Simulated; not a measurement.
Reactions of `[CH3][Ge]([SiH3])([Cl])[Cl]`.

Isolated molecules relaxed with PBE0-D4/def2-TZVP; ΔE leaves out vibrations. CBS: MP2 limit from def2 TZ/QZ plus the TZ coupled-cluster correction, frozen cores. This one scheme is used for every species. def2 core potentials past Kr. For Ge, Hf outer-core shells are correlated without core-valence functions, which leaves a few kJ/mol of doubt a bond. Scalar relativity is left out up to krypton. One conformer a species, not always the lowest.

Task: Order these by ΔE at CCSD(T)/CBS, lowest first. (An estimate is asked.)
A. `[CH3][Ge]([SiH3])([Cl])[Cl]` + `O[BH][AlH2]` → `[AlH2][BH]O[SiH3]` + `[CH3][GeH]([Cl])[Cl]`
B. `[CH3][Ge]([SiH3])([Cl])[Cl]` + `C[O][Hf]([NH2])([OH])[OH]` → `C[O][Hf]([NH2])([OH])[O][SiH3]` + `[CH3][GeH]([Cl])[Cl]`
C. `[CH3][Ge]([SiH3])([Cl])[Cl]` + `[NH2][Ge][OH]` → `[CH3][GeH]([Cl])[Cl]` + `[NH2][Ge][O][SiH3]`
D. `[CH3][Ge]([SiH3])([Cl])[Cl]` + `CBO` → `OBC[SiH3]` + `[CH3][GeH]([Cl])[Cl]`
E. `[CH3][Ge]([SiH3])([Cl])[Cl]` + `CO[SiH2]S` → `CO[SiH2]S[SiH3]` + `[CH3][GeH]([Cl])[Cl]`
F. `[CH3][Ge]([SiH3])([Cl])[Cl]` + `BN[SiH2]C` → `BN([SiH3])[SiH2]C` + `[CH3][GeH]([Cl])[Cl]`
G. `[CH3][Ge]([SiH3])([Cl])[Cl]` + `ClB(Cl)Cl` → `[SiH3][Ge]([Cl])([Cl])[Cl]` + `CB(Cl)Cl`
H. `[CH3][Ge]([SiH3])([Cl])[Cl]` + `[CH3][GeH]([OH])[Cl]` → `[CH3][GeH]([SiH3])[Cl]` + `[OH][GeH]([Cl])[CH2]Cl`

Result: B (-1.00 eV), C (-0.87 eV), A (-0.61 eV), E (-0.49 eV), F (-0.22 eV), G (-0.10 eV), D (+0.16 eV), H (+1.73 eV).

Largest T1 diagnostic: 0.015, for `C[O][Hf]([NH2])([OH])[OH]`.

Wall times of runs on species here (4 to 16 atoms): PBE0-D4/def2-TZVP relaxation (20 runs), 5.5 s to 2.3 min each on 2 to 4 threads, plus one NVIDIA H100 GPU for 5 of the runs; PBE0-D4/def2-TZVP vibrational analysis (19 runs), 16 s to 3.8 min each on 2 to 4 threads, plus one NVIDIA H100 GPU for 5 of the runs. They ran on various AMD EPYC, Arm Neoverse and Intel Xeon processors (where recorded). Some hosts and some GPUs were shared with other jobs. The program was a development build.
